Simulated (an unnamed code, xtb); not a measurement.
Pulling on the Si3–C2 bond in C2H8O3Si (SMILES CC[Si](O)(O)O) (multiplicity 1 held, fragments rigid). Energies count from the point at 1.860 Å.
Geometry at that point (charge 0, multiplicity 1):
```xyz
14

C     -2.378     0.231     0.344
C     -1.108    -0.430     0.898
Si     0.431    -0.036    -0.070
O      0.731     1.577    -0.176
O      1.645    -0.845     0.701
O      0.321    -0.454    -1.656
H     -2.288     1.319     0.338
H     -2.570    -0.081    -0.684
H     -3.255    -0.028     0.940
H     -0.946    -0.131     1.938
H     -1.227    -1.518     0.925
H      0.859     2.056     0.645
H      2.532    -0.753     0.343
H      0.205    -1.385    -1.859
```

```json
[
 {"level": "GFN2-xTB", "energy at R = 5.022 Å (kcal/mol)": "109.23", "cost": "-"},
 {"level": "R-HF/cc-pV(D+d)Z", "energy at R = 5.022 Å (kcal/mol)": "182.98", "cost": "-"},
 {"level": "U-HF/cc-pV(D+d)Z", "energy at R = 5.022 Å (kcal/mol)": "80.79", "cost": "-"},
 {"level": "R-MP2/cc-pV(D+d)Z", "energy at R = 5.022 Å (kcal/mol)": "119.10", "cost": "-"},
 {"level": "U-MP2/cc-pV(D+d)Z", "energy at R = 5.022 Å (kcal/mol)": "105.51", "cost": "-"},
 {"level": "R-SCS-MP2/cc-pV(D+d)Z", "energy at R = 5.022 Å (kcal/mol)": "110.37", "cost": "-"},
 {"level": "U-SCS-MP2/cc-pV(D+d)Z", "energy at R = 5.022 Å (kcal/mol)": "104.35", "cost": "-"},
 {"level": "R-CCSD/cc-pV(D+d)Z", "energy at R = 5.022 Å (kcal/mol)": "123.82", "cost": "-"},
 {"level": "U-CCSD/cc-pV(D+d)Z", "energy at R = 5.022 Å (kcal/mol)": "101.59", "cost": "-"},
 {"level": "R-CCSD(T)/cc-pV(D+d)Z", "energy at R = 5.022 Å (kcal/mol)": "97.06", "cost": "-"},
 {"level": "U-CCSD(T)/cc-pV(D+d)Z", "energy at R = 5.022 Å (kcal/mol)": "102.92", "cost": "-"},
 {"level": "CASSCF(2,2)/cc-pV(D+d)Z", "energy at R = 5.022 Å (kcal/mol)": "90.75", "cost": "-"},
 {"level": "SC-NEVPT2 on CASSCF(2,2)/cc-pV(D+d)Z", "energy at R = 5.022 Å (kcal/mol)": "102.28", "cost": "×1"},
 {"level": "FIC-NEVPT4(SD) on CASSCF(2,2)/cc-pV(D+d)Z", "energy at R = 5.022 Å (kcal/mol)": "102.19", "cost": "×1"},
 {"level": "FIC-MRCISD on CASSCF(2,2)/cc-pV(D+d)Z", "energy at R = 5.022 Å (kcal/mol)": "99.93", "cost": "-"},
 {"level": "FIC-MRCISD+Q on CASSCF(2,2)/cc-pV(D+d)Z", "energy at R = 5.022 Å (kcal/mol)": "102.31", "cost": "×3"}
]
```

The rows run from 80.79 (U-HF/cc-pV(D+d)Z) to 182.98 kcal/mol (R-HF/cc-pV(D+d)Z). In cc-pV(D+d)Z the value moves R-HF 182.98, R-MP2 119.10, R-CCSD 123.82, R-CCSD(T) 97.06, a shift of -85.92 from R-HF to R-CCSD(T). With the bond this far stretched, coupled cluster on a closed-shell reference breaks down: R-CCSD ends too high and R-CCSD(T) overshoots to below the unrestricted coupled-cluster and the NEVPT and MRCI rows (99.93 to 102.92 kcal/mol), so both values show a failure of the method and not the bond's true energy.

R- and RO- levels are restricted; in cc, def2 and unpolarised 6-31G sets they are followed outwards from rest. Unrestricted levels (U-) break spin symmetry where that is lower. Active spaces are followed from a long bond inwards. Curves can end on different states.

Frozen-core correlation.

Doubts at one or more of the structures used: a restricted determinant that unrestricted orbitals would lower (R-HF/cc-pV(D+d)Z, R-MP2/cc-pV(D+d)Z, R-SCS-MP2/cc-pV(D+d)Z, R-CCSD/cc-pV(D+d)Z, R-CCSD(T)/cc-pV(D+d)Z); a spin-contaminated determinant (U-HF/cc-pV(D+d)Z, U-MP2/cc-pV(D+d)Z, U-SCS-MP2/cc-pV(D+d)Z, U-CCSD/cc-pV(D+d)Z, U-CCSD(T)/cc-pV(D+d)Z); other coupled-cluster roots lie near (R-CCSD/cc-pV(D+d)Z, R-CCSD(T)/cc-pV(D+d)Z).

Run with the unnamed code with Gaussian orbitals; xtb for the GFN methods.  The GFN methods have no spin term and hold the electronic entropy of 300 K.

Costs are rough ratios of core time to SC-NEVPT2 on CASSCF(2,2)/cc-pV(D+d)Z (about 12 s over the structures, on one shared machine); a dash marks a level with no comparable run of its own.
